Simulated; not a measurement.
Input (RI-MP2/aug-cc-pV(Q+d)Z):
A basis named .json is the Basis Set Exchange file of that set.

Input:
```yaml
crystal:
  periodic: [false, false, false]
  atoms:
    - {symbol: Si, position_ang: [0.85940154, -0.21254147, 0.82318077]}
    - {symbol: H, position_ang: [1.90355144, -0.47605547, -0.29003220]}
    - {symbol: Cl, position_ang: [-0.81971605, 0.20303742, -0.66085286]}
basis:
  gaussian:
    orbitals: aug-cc-pV_Q+d_Z.json
    fitting: {mean_field: def2-universal-jkfit, correlation: aug-cc-pVQZ-RIFIT.json}
total_charge: -1
magnetization: {spin_polarized: true, initial_magnetization: 1}
correlation: {method: mp2, electrons: outside_noble_gas}
```

Output:

```
Functional definition: HF
integrals: 0.16 GiB planned
274 factors; integrals over basis functions are off by at most 6.7e0 eV
468 factors; integrals over basis functions are off by at most 7.4e-1 eV
mean field: 0.56 GiB planned
mean field evaluation 1: about -20382.0742 eV, gradient 1.2e1 eV
mean field evaluation 2: about -20383.1639 eV, gradient 6.1e0 eV
mean field evaluation 4: about -20383.4414 eV, gradient 7.3e-1 eV
mean field evaluation 8: about -20383.4668 eV, gradient 1.4e-6 eV
mean field -20383.46676258 eV, -749.0785871150 hartree, gradient 1.4e-6 eV, S^2 0.782420; 0 other end points of the search recorded, 0 dependent functions left out
10 core orbitals not correlated
reference -20383.46676258 eV, -749.0785871150 hartree; 7, 6 occupied and 207, 208 virtual orbitals, 468 factors
second order -8.99796713 eV of doubles, -0.00000000 eV of singles
Total energy: -20392.46472971 eV, -749.4092563079 hartree
```
